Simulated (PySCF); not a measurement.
Dipole moment and polarisability of Cu(SMe2)(OMe)

Species: Cu(SMe2)(OMe), C3H9CuOS (singlet state).
Cartesian coordinates in Å at the PBE0-D3(BJ)/def2-SVP level; atoms count from 1:
```xyz
15
C3H9CuOS angstrom
Cu     0.057    0.415   -0.653
S      0.054    0.178    1.506
C      1.381   -1.004    1.845
C     -1.399   -0.838    1.864
H      1.268   -1.908    1.231
H      1.386   -1.260    2.914
H      2.324   -0.505    1.585
H     -1.402   -1.750    1.252
H     -1.420   -1.091    2.934
H     -2.279   -0.231    1.615
O      0.069    0.464   -2.437
C     -0.002    1.598   -3.205
H     -0.952    2.174   -3.094
H      0.065    1.347   -4.288
H      0.816    2.336   -3.024
```

Level: wB97X-D/def2-SVPD (PySCF), static field, nuclei fixed, core orbitals frozen in the response. The polarisability tensor in these axes (au):

```
x    82.97  -0.67  -0.21
y    -0.67  78.15 -13.88
z    -0.21 -13.88 100.53
```

Task: What are the eigenvalues, a third of the trace, and Δα (Δα² = ½Σ(αi − αj)² over the three pairs)?

Result: Principal values 71.47, 83.01 and 107.17 au; mean 87.21 au = 12.92 Å³ = 14.38 × 10⁻⁴⁰ C²·m²/J; Δα = 31.55 au (36 % of the mean).

Task: What is the dipole moment, and where does it point?

Result: (-0.17, -2.22, 7.02) D, 7.36 D in size, pointing from the negative to the positive side. Measured along this direction, the outermost atoms are H14 at the negative end and H9 and H6 at the positive end.

Task: Estimate the molar refractivity from the static electronic polarisability.

Result: Lorentz–Lorenz: R = (4π/3)N_A α = 2.5225 cm³/(mol·Å³) × 12.92 Å³ = 32.6 cm³/mol, in the limit of long wavelengths.

Task: Directions of the eigenvectors, and the extent of the frame along each?

Result: Largest value along (0.00, -0.43, 0.90), where the nuclei span 7.63 Å; middle along (1.00, -0.05, -0.03), 4.61 Å; least along (0.06, 0.90, 0.43), 1.97 Å. The response follows the extents in order.

Task: What would n − 1 = 2πNα be for an ideal gas of these molecules at 298.15 K and 1 atm, electronic part alone?

Result: N = p/kT = 2.4615 × 10¹⁹ cm⁻³, so n − 1 = 2π × N × 12.92 × 10⁻²⁴ cm³ = 1999 × 10⁻⁶ at long wavelengths.

Task: What depolarisation ratio follows for Rayleigh scattering of linearly polarised light, taking the static tensor?

Result: ρ = 3Δα²/(45ᾱ² + 4Δα²) = 2986.4/(342288 + 3981.9) = 0.00862.

Task: In a dilute gas of rigid molecules at 250 K, how does the orientational term μ²/3kT compare with the electronic polarisability?

Result: In Gaussian units μ²/3kT = 523.68 Å³ against 12.92 Å³, a ratio of 40.52; the Debye molar polarisation (4π/3)N_A(α + μ²/3kT) is 1353.6 cm³/mol, leaving out the vibrational part.

Geometry: PBE0-D3(BJ)/def2-SVP; no solvent, vibrations or thermal averaging.

Cost: a run of the TDDFT wB97X-D/def2-SVPD calculation behind this (15 atoms in its input) needed 88 s (wall time) on one thread of Arm Neoverse V1, with a peak memory of 1 GiB. The host was shared with other jobs.
